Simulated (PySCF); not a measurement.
## Electronic absorption of B(NH3)Me3

B(NH3)Me3, C3H12BN.
SMILES: `CB(C)(C)<-N`

Theory: TDDFT wB97X-D/def2-SVPD, vertical, gas phase, core orbitals frozen in the response in PySCF. Isolated species at its PBE0-D3(BJ)/def2-SVP geometry, gas phase.

```
state  E (eV)  λ (nm)  ν̃ (cm⁻¹)       f              main configurations (H = HOMO, L = LUMO)
   S1    6.71   184.8      54120   0.024                                        H-1/H→L (≥96%)
   S2    6.71   184.7      54130   0.024                                        H-1/H→L (≥96%)
   S3    8.00   155.1      64480   0.068                                           H-2→L (81%)
   S4    8.35   148.4      67370   0.018  H-1/H→L+1 (≥56%), H-1/H→L+3 (≥19%), H-1/H→L+2 (≥19%)
   S5    8.35   148.4      67380   0.018  H-1/H→L+1 (≥56%), H-1/H→L+2 (≥24%), H-1/H→L+3 (≥15%)
   S6    8.37   148.2      67470  0.0002                    H-1/H→L+3 (≥45%), H-1/H→L+2 (≥37%)
   S7    8.48   146.3      68370   0.080  H-1/H→L+1 (≥33%), H-1/H→L+3 (≥27%), H-1/H→L+2 (≥26%)
   S8    8.48   146.3      68370   0.079  H-1/H→L+1 (≥33%), H-1/H→L+2 (≥26%), H-1/H→L+3 (≥26%)
   S9    8.66   143.2      69840   0.121       H-1/H→L+2 (≥39%), H-1/H→L+3 (≥39%), H-2→L (15%)
```

Triplets, Tamm–Dancoff:

| state | E (eV) | λ (nm) | main configurations (H = HOMO, L = LUMO) |
| --- | --- | --- | --- |
| T1 | 6.65 | 186.3 | H-1/H→L (≥94%) |
| T2 | 6.66 | 186.3 | H-1/H→L (≥94%) |
| T3 | 7.85 | 157.9 | H-2→L (80%) |

The lowest singlet level (S1/S2) lies at 6.71 eV (185 nm, vacuum ultraviolet) and is of moderate strength. The strongest level in the table is S7/S8 at 8.48 eV (146 nm, f = 0.159 summed). S1/S2, S4/S5 and S7/S8 lie within about 0.01 eV of each other in each set. Löwdin shares by element: HOMO (one of a set within 0.03 eV) carbon 52%, boron 24% (atoms not listed hold the other 24%); LUMO hydrogen 38% or more, boron 29% (atoms not listed hold the other 33%). Of the 9 states listed, 8 reach f = 0.01 and 1 stays under 0.0005. Orbital energies (eV): HOMO-3 -11.36, HOMO-2 -10.77, HOMO-1 -9.28, HOMO -9.28, LUMO 1.34, LUMO+1 3.10, LUMO+2 3.15. Weighted by f, the mean energy of these states is 8.25 eV. No computed singlet lies in the visible range (380 to 750 nm); the lowest, at 185 nm, stands 3.45 eV above its violet end (3.26 eV). Orbitals of the list HOMO-3 to LUMO+2 that lie within 0.01 eV of each other are written together with a slash and their weights summed (≥ marks a lower bound); for degenerate orbitals outside that list single weights are arbitrary. Singlets were solved by full linear response, triplets in the Tamm–Dancoff approximation. The highest level found (8.82 eV, f 0.0000 so far) is left out, since the window may have cut off a degenerate partner.

Hardware: Intel Xeon at 2.50 GHz, one thread, shared host with 64 logical CPUs at a one-minute load of 60. Cost: 90 s (with the writing of density and orbital grids), 0.92 GiB resident at most.


